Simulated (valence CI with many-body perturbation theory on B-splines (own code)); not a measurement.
The numbers below are computed, except where a source is named.
**Energy levels of Fm⁷⁹⁺**

Method: configuration interaction combined with many-body perturbation theory (CI+MBPT): three valence electrons over a frozen Dirac-Fock core [Ar], a basis of 7 s, 7 p, 8 d, 6 f, 4 g, 1 h functions for each j, with the one-electron correlation potential Σ1, the two-electron term Σ2, the three-electron term Σ3, Breit, model QED; selected CI, second order for the rest, scaled by the run's own slope (own B-spline code, finite nucleus).

No measured spectrum was set against this ion. As an estimate, large intervals hold to a few tenths of a per cent, small ones and those within an open d or f shell to about a per cent. The list stops below the first excitations out of the core. Only levels of the ground parity were solved; by the run's estimate the other parity begins above the list, which can be wrong where configurations are misplaced.

Levels 1 to 7 of 7, with energies above the lowest level, (3d3/2^3) J=3/2. "Leading %" is the weight of the configuration and term that name the level; weights of strongly mixed levels are sums over their largest components and can fall short, so below about 35 % the name and the second component can differ from the true leading terms, or belong to a minority configuration. In the jj column 3d3/2^4 stands for four electrons in 3d with j = 3/2.

```csv
No.,Configuration,Term,J,E (cm⁻¹),Leading %,Leading jj,Second component
1,3d3,2D,3/2,0,44,3d3/2^3 (100 %),37 % 3d3 4F
2,3d3,4F,5/2,2341600,77,3d3/2^2 3d5/2 (100 %),20 % 3d3 2D
3,3d3,4P,3/2,2411800,38,3d3/2^2 3d5/2 (100 %),35 % 3d3 4F
4,3d3,2H,9/2,2436200,51,3d3/2^2 3d5/2 (100 %),40 % 3d3 2G
5,3d3,2G,7/2,2455300,51,3d3/2^2 3d5/2 (100 %),26 % 3d3 2F
6,3d3,4P,1/2,2475000,55,3d3/2^2 3d5/2 (100 %),45 % 3d3 2P
7,3d3,2D,5/2,2776900,54,3d3/2^2 3d5/2 (100 %),25 % 3d3 2F
```

The ionisation energy to 3d2 3F_2 of the next ion comes out as 10863 eV (NIST: 10860 ± 140 eV (theoretical)). All 7 levels together are meant to be complete up to 2818900 cm⁻¹.

Timing: the run behind this took 14 s of wall time on one thread of Arm Neoverse V2. The host was shared with other jobs, which can slow a run.
